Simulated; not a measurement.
All-electron atom: the astatine ion At52+ in [Ar] 3d10 4s2 4p2 4f1 (not the ground configuration).

Method: Dirac Kohn-Sham, PBE, spin-unpolarised, spherical densities, finite nucleus; open shells fill j = l - 1/2 first; Fermi nuclear charge, rms radius 5.5391 fm; computed with a radial shooting solver on a logarithmic mesh with Libxc functionals.

Energy parts (Ry):
total: -41722.0823
kinetic: 49889.7386
electron-nucleus: -98676.0667
Hartree: 7670.8747
exchange-correlation: -606.6288

Orbitals (lengths in bohr, moments of r in powers of bohr; <r^-3> diverges for s and p1/2):
orbital  occ.  eigenvalue (Ry)  <r^-3>
1s1/2       2        -7242.391       -
2s1/2       2        -1481.515       -
2p1/2       2        -1434.248       -
2p3/2       4        -1242.484   26680
3s1/2       2        -508.5488       -
3p1/2       2        -487.5616       -
3p3/2       4        -442.6611    6678
3d3/2       4        -409.2579    1182
3d5/2       6        -399.6661   950.0
4s1/2       2        -245.4809       -
4p1/2       2        -236.2678       -
4p3/2       0        -221.1160    2330
4f5/2       1        -187.6298   88.75
4f7/2       0        -186.6173   84.59

The highest occupied level is 4f5/2 at -2552.8 eV. The configuration is held as typed, so some empty levels lie below it. Summed over all electrons, <r^2> = 1.112 bohr^2, which gives a Langevin (diamagnetic) susceptibility term of -0.881 x 10^-6 cm^3/mol. The electron density at the nucleus is 3.512e+06 e/bohr^3. The density falls to 0.001 e/bohr^3 at r = 0.83 bohr.

The run behind this took 0.09 s of wall time on one thread (processor not recorded).
